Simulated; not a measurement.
Species: Cl4+. Configuration: [Ne] 3s2 3p1. All-electron calculation, Dirac Kohn-Sham, SOGGA, spin-unpolarised, spherical densities, point nucleus; open shells fill j = l - 1/2 first. Program: a radial shooting solver on a logarithmic mesh with Libxc functionals.

Normalised radial functions P(r) = r R(r) (large component), r in bohr:

| r | 1s1/2 | 3s1/2 | 3d3/2 |
|---|---|---|---|
| 0.008711 | 1.0396 | 0.1082 | 0.0000 |
| 0.01107 | 1.2673 | 0.1316 | 0.0000 |
| 0.01408 | 1.5282 | 0.1583 | 0.0001 |
| 0.0179 | 1.8177 | 0.1873 | 0.0001 |
| 0.02257 | 2.1144 | 0.2161 | 0.0002 |
| 0.02869 | 2.4196 | 0.2438 | 0.0004 |
| 0.03648 | 2.6932 | 0.2648 | 0.0009 |
| 0.04637 | 2.8947 | 0.2725 | 0.0017 |
| 0.05895 | 2.9769 | 0.2581 | 0.0032 |
| 0.07494 | 2.8955 | 0.2120 | 0.0061 |
| 0.09526 | 2.6254 | 0.1260 | 0.0113 |
| 0.1211 | 2.1793 | -0.0026 | 0.0206 |
| 0.154 | 1.6189 | -0.1646 | 0.0364 |
| 0.1957 | 1.0465 | -0.3338 | 0.0625 |
| 0.2488 | 0.5682 | -0.4640 | 0.1034 |
| 0.3163 | 0.2477 | -0.4971 | 0.1645 |
| 0.4021 | 0.0820 | -0.3828 | 0.2501 |
| 0.5111 | 0.0192 | -0.1075 | 0.3615 |
| 0.6498 | 0.0029 | 0.2803 | 0.4936 |
| 0.826 | 0.0003 | 0.6695 | 0.6310 |
| 1.042 | 0.0000 | 0.9196 | 0.7442 |
| 1.324 | 0.0000 | 0.9482 | 0.7981 |
| 1.684 | 0.0000 | 0.7450 | 0.7446 |
| 2.14 | 0.0000 | 0.4387 | 0.5836 |
| 2.721 | 0.0000 | 0.1874 | 0.3720 |
| 3.459 | 0.0000 | 0.0539 | 0.1803 |
| 4.397 | 0.0000 | 0.0095 | 0.0617 |
| 5.589 | 0.0000 | 0.0009 | 0.0137 |

1s1/2: eigenvalue -2812.7 eV, 0 radial nodes, <r> = 0.0911 bohr, 90 % of the charge inside 0.163 bohr. 3s1/2: eigenvalue -73.553 eV, 2 radial nodes at r = 0.121, 0.549 bohr, <r> = 1.35 bohr, 90 % of the charge inside 1.99 bohr. 3d3/2 (empty): eigenvalue -39.331 eV, 0 radial nodes, <r> = 1.62 bohr, 90 % of the charge inside 2.53 bohr.

Run time: the run behind this took 0.08 s on one thread (processor not recorded).
